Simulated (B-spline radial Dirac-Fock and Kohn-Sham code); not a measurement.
## Scattering functions of Sm⁺

System: samarium as Sm⁺, configuration [Xe] 4f6 6s1, inside a Watson sphere of charge -1 and radius 1.6 Å (a model of the Madelung potential; inside it an electron's potential energy is raised by 9.0 eV).

Method: Dirac-Fock orbitals of the configuration average with a finite nucleus. Computed with a B-spline atomic structure program. f₀ is the Fourier transform of the spherical electron density, S the Waller-Hartree incoherent function, and s = sin θ/λ.

```csv
s (Å⁻¹),f₀,S
0,61.000,0.000
0.03,60.538,0.645
0.04,60.206,1.055
0.06,59.363,1.960
0.07,58.878,2.423
0.09,57.824,3.369
0.12,56.092,4.876
0.15,54.208,6.458
0.19,51.521,8.545
0.24,48.078,11.003
0.3,44.144,13.739
0.39,39.030,17.390
0.5,33.990,21.050
0.63,29.197,24.626
0.81,24.035,28.932
1.03,19.726,33.506
1.31,16.413,38.254
1.67,13.472,42.566
2.13,10.191,46.252
2.71,7.194,49.538
3.46,5.335,52.523
4.41,4.270,55.062
5.62,3.179,57.090
```

f₀ starts at the number of electrons, 61, and has fallen to half at s ≈ 0.59 Å⁻¹. The sum of ⟨r²⟩ over the electrons is 73.14 bohr².
